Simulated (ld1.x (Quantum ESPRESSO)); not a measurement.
**PBEsol TM dataset for Ac (Z = 89), fully relativistic all-electron reference.**

Ac (Z = 89), norm-conserving Troullier–Martins (Kleinman–Bylander form), made with ld1.x (Quantum ESPRESSO) 7.5 (PBEsol, fully relativistic). Core [Xe] 4f14 5d10 6s2, reference 6p6 6d1 7s2 7p0. Waves: 7s (bound): rc 2.80 bohr; 6p (bound): rc 3.35 bohr; 6d (bound): rc 2.75 bohr; 5f channel at 0.5 Ry: rc 3.10 bohr. Local part: all-electron potential smoothed inside 2.25 bohr (lloc = -2). Core correction: none.

Open shells are filled in proportion to 2j + 1 (rel_dist='average').

- Cutoffs needed: 10 Ry and 30 Ry (the cutoffs (Ry, on a coarse ladder) from which the occupation-weighted sum of valence levels, in a spherical-Bessel basis at the reference potential, stays within 10 and 1 mRy of its value at 400 Ry)
- Ghost test: ghost states, extra bound levels that the all-electron valence spectrum of the same l lacks: s at -20.6 eV, f5/2 at -3.0 eV, f7/2 at -1.91 eV; a true bound ghost makes a file unfit for plane-wave use (spherical-Bessel basis up to 400 Ry, 20 bohr box)
- Largest excitation error: -122 meV (all-electron minus pseudo) for 6p5 6d1 7s2 7p0, out of 7 test configurations

Cost: the calculation behind this needed 5.2 s on one thread (processor not recorded).
